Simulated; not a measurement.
Reactions of `CB(N)[SiH2]O`.

Program: an electronic-structure code. Geometries: PBE0-D4/def2-TZVP. ΔE: electronic, gas phase. CBS: MP2 limit from def2 TZ/QZ plus the TZ coupled-cluster correction, frozen cores. This one scheme is used for every species. DFT in def2-TZVPP. Elements past krypton have def2 core potentials. For Te outer-core shells are correlated without core-valence functions, which leaves a few kJ/mol of doubt a bond. One conformer a species, not always the lowest.

```csv
reaction,B2PLYP (kJ/mol),HF/CBS(def2) (kJ/mol)
`CB(N)[SiH2]O` + H₂Te → `O[SiH2][TeH]` + `CBN`,-93,-98
`CB(N)[SiH2]O` + `PS` → `O[SiH2]PS` + `CBN`,-51,-50
`CB(N)[SiH2]O` + `N[Si](N)(F)F` → `CN[Si](N)(F)F` + `NB[SiH2]O`,82,74
`CB(N)[SiH2]O` + PH₃ → `CB(N)P` + `O[SiH3]`,-36,-42
`CB(N)[SiH2]O` + CH₃OH → `COB(C)N` + `O[SiH3]`,-145,-163
`CB(N)[SiH2]O` + `C#CC[SiH3]` → `C#CC[SiH2]C` + `NB[SiH2]O`,-2,-2
`CB(N)[SiH2]O` + `CC(=N)O` → `CC(=N)O[SiH2]O` + `CBN`,-145,-161
`CB(N)[SiH2]O` + `FBS` → `O[SiH2]SBF` + `CBN`,-94,-101
`CB(N)[SiH2]O` + `N[SiH](O)O` → `O[SiH2]N[SiH](O)O` + `CBN`,-111,-123
`CB(N)[SiH2]O` + CH₃SH → `CSB(C)N` + `O[SiH3]`,-90,-93
```

Question: Give the CCSD(T)/CBS values in the same order. (An estimate is asked.)

Answer: Computed: -93, -52, 85, -37, -139, -2, -143, -93, -110, -90 kJ/mol.

Largest T1 diagnostic: 0.014, for `FBS`.

Wall times of runs on species here: PBE0-D4/def2-TZVP vibrational analysis (17 runs), 1.5 s to 6.4 min each. They ran on 2 to 4 threads of various AMD EPYC, Arm Neoverse and Intel Xeon processors (where recorded), plus one NVIDIA H100 GPU for one of the runs. Some shared hosts and GPUs; development build.
